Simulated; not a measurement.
Species: Am9+. Configuration: [Hg] 5f3 6p3 (the NIST ground configuration).

Calculated with a radial shooting solver on a logarithmic mesh with Libxc functionals: scalar-relativistic Kohn-Sham, BLYP, spin-unpolarised, spherical densities, point nucleus.

Energy parts (Ry):
part                        energy
total                  -60743.9773
kinetic                 72611.4903
electron-nucleus      -153991.0675
Hartree                 21628.9570
exchange-correlation     -993.3571

Orbitals (lengths in bohr, moments of r in powers of bohr; <r^-3> diverges for s and p1/2; r(max) is where P^2 peaks):
1s: occ. 2; eigenvalue (Ry) -9246.748; r(max) 0.007639; <r> 0.01298
2s: occ. 2; eigenvalue (Ry) -1758.479; r(max) 0.04588; <r> 0.05451
2p: occ. 6; eigenvalue (Ry) -1444.064; <r^-3> 54580; r(max) 0.03962; <r> 0.05131
3s: occ. 2; eigenvalue (Ry) -456.0255; r(max) 0.1302; <r> 0.1408
3p: occ. 6; eigenvalue (Ry) -369.5006; <r^-3> 13410; r(max) 0.1339; <r> 0.1459
3d: occ. 10; eigenvalue (Ry) -298.5352; <r^-3> 1444; r(max) 0.1096; <r> 0.1329
4s: occ. 2; eigenvalue (Ry) -125.7167; r(max) 0.2893; <r> 0.3037
4p: occ. 6; eigenvalue (Ry) -97.50631; <r^-3> 3589; r(max) 0.3110; <r> 0.3287
4d: occ. 10; eigenvalue (Ry) -70.53658; <r^-3> 354.8; r(max) 0.3137; <r> 0.3404
4f: occ. 14; eigenvalue (Ry) -42.42843; <r^-3> 80.49; r(max) 0.2706; <r> 0.3334
5s: occ. 2; eigenvalue (Ry) -35.85210; r(max) 0.5952; <r> 0.6233
5p: occ. 6; eigenvalue (Ry) -26.92247; <r^-3> 896.0; r(max) 0.6626; <r> 0.7012
5d: occ. 10; eigenvalue (Ry) -17.84735; <r^-3> 75.04; r(max) 0.7412; <r> 0.8066
5f: occ. 3; eigenvalue (Ry) -9.30373; <r^-3> 10.68; r(max) 0.8976; <r> 1.049
6s: occ. 2; eigenvalue (Ry) -12.52275; r(max) 1.210; <r> 1.270
6p: occ. 3; eigenvalue (Ry) -9.90937; <r^-3> 209.7; r(max) 1.396; <r> 1.469
6d: occ. 0; eigenvalue (Ry) -7.18490; <r^-3> 16.18; r(max) 1.691; <r> 1.791
7s: occ. 0; eigenvalue (Ry) -6.28151; r(max) 2.317; <r> 2.325

The highest occupied level is 5f at -126.58 eV. Summed over all electrons, <r^2> = 30.61 bohr^2, which gives a Langevin (diamagnetic) susceptibility term of -24.2 x 10^-6 cm^3/mol. The density falls to 0.001 e/bohr^3 at r = 2.80 bohr.

Timing: the calculation behind this took 0.19 s on one thread (processor not recorded).
